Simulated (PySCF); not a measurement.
## Eu(Cp)(SH)2 at several levels of theory

Computed with PySCF 2.14.0 (density fitting, no spin-orbit coupling) at the geometry relaxed with PBE0:

```xyz
15
Eu(Cp)(SH)2 (singlet in the valence; each metal's 4f electrons, 6 of them, lie in its core potential, out of spins and levels)
Eu   -0.0576   -0.0179   -0.1667
C     0.8202    0.8898    2.2123
C    -0.5917    1.0423    2.2334
C    -1.1741   -0.2490    2.2601
C    -0.1233   -1.1990    2.2317
C     1.1096   -0.4941    2.2116
H     1.5549    1.6960    2.2100
H    -1.1353    1.9882    2.2711
H    -2.2411   -0.4717    2.2987
H    -0.2419   -2.2836    2.2682
H     2.1056   -0.9386    2.2076
S     2.2559    0.4030   -1.3618
H     1.7334    0.3471   -2.6117
S    -2.2979   -0.4431   -1.5153
H    -1.7169   -0.2693   -2.7277
```

```
level                                                          basis    state  HOMO (eV)  gap (eV)  charge on Eu1 (e)  population of f-type functions on Eu1 (polarisation alone where 4f lies in the core)  dipole about the centre of mass (D)  largest force component (eV/Å)
 PBE0  Eu lcecp-1-SVP with ECP52, C def2-SVP, H def2-SVP, S def2-SVP  singlet      -6.94      4.91               0.84                                                                                  0.05                                 1.34                            0.01
 BLYP                                                       the same  singlet      -5.57      2.89               0.57                                                                                  0.04                                 1.23                            0.55
  PBE                                                       the same  singlet      -5.79      3.05               0.65                                                                                  0.04                                 1.18                            0.28
```

In the lcecp rows the 4f levels are missing from HOMO and gap, and the state counts the valence alone.

Charges are Mulliken's, which hang on the basis. The relaxation used the grid (50, 194), these runs (75, 302) or, all-electron (x2c bases, spin-free X2C Hamiltonian), (99, 590).

**Question.** What does PBE0 with Eu lcecp-1-TZVP with ECP52, C def2-TZVP, H def2-TZVP, S def2-TZVP give here?

**Answer.** state singlet, HOMO (eV) -6.99, gap (eV) 4.95, charge on Eu1 (e) 1.21, population of f-type functions on Eu1 (polarisation alone where 4f lies in the core) 0.05, dipole about the centre of mass (D) 1.83, largest force component (eV/Å) 0.34. Time: 39 s on 4 threads of Arm Neoverse V2, with other jobs on the host, from free ions and atoms.

In the first row's basis the gap widens with exact exchange: 2.9 to 3.0 eV for BLYP, PBE (none); 4.9 eV for PBE0 (a fixed share).

No frequency check is given that shows the relaxed geometry to be a minimum. An lcecp potential fixes the number of 4f electrons, so in runs with it no electron can move into or out of that shell.
